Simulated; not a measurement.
The gradient vanishes at this geometry of CaF2 (point group C2v).

```xyz
3

Ca     0.0000     0.0000    -0.4702
F      1.8703     0.0000     0.2351
F     -1.8703     0.0000     0.2351
```
Charge 0, spin multiplicity 1.

Is this stationary point a minimum or a saddle point for PBE-D3(BJ)/def2-TZVP, restricted? Give the evidence from the Hessian.

Minimum. Harmonic wavenumbers (cm⁻¹): 89, 516, 584. The finite-difference Hessian keeps the D3 coordination weights fixed.
